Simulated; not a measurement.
PBE against PBE0 for InBr3. Each level is taken at its own relaxed geometries (where no basis is named, def2-TZVP with def2 ECPs; DFT functionals carry a dispersion term only where D3 is named).

The structure compared is the lowest at PBE0 among those that both levels reach and that pass the checks made (modes over 15 cm⁻¹, clear bonding, no singlet with degenerate open orbitals and, where defined, T1 under 0.022 for singlets or 0.03 for open shells and <S²> within 0.1 of the pure value). Its geometry at PBE:

```xyz
4

In     0.0000    -0.0006    -0.0006
Br    -1.9747    -1.4587    -0.2208
Br     0.0336     2.2041    -1.1014
Br     1.9410    -0.7448     1.3228
```
Charge 0, spin multiplicity 1.

```tsv
quantity	PBE	r2SCAN	B3LYP (VWN5)	PBE0
mean Br–In bond of the singlet (Å)	2.464	2.442	2.467	[?]
highest mode of the singlet (cm⁻¹)	270	283	273	[?]
harmonic zero-point energy of the singlet (kcal/mol)	1.33	1.39	1.35	[?]
```

Task: Estimate the withheld PBE0 values from the levels shown.

Result: 
- mean Br–In bond of the singlet (Å), PBE0: 2.439
- highest mode of the singlet (cm⁻¹), PBE0: 285
- harmonic zero-point energy of the singlet (kcal/mol), PBE0: 1.41

PBE − PBE0: mean Br–In bond of the singlet (Å) +0.025; highest mode of the singlet (cm⁻¹) -15; harmonic zero-point energy of the singlet (kcal/mol) -0.08.

Singlets are unrestricted at PBE, r2SCAN, B3LYP (VWN5), PBE0. Only some starts were tried; other isomers or loose complexes may lie lower. Multiplicity 3 is left out (borderline bonding at PBE0). Multiplicity 5 is left out (unconverged or unlike at the two levels, or too high above the lowest end found). Modes are matched by rank, not by symmetry. 

PBE0 is itself an approximate functional, so these are differences between two approximations. Differences are taken before rounding.
Spin–orbit coupling is left out, which matters for heavy atoms.
Bonds are judged by distance (1.2 times the sum of covalent radii, 1.32 for bridging hydrogen, 1.5 where pieces are held stiffly; atoms across a flat four-ring of two O, N, S or halogen bridges, and doubly bridged s-block atoms, are not joined).
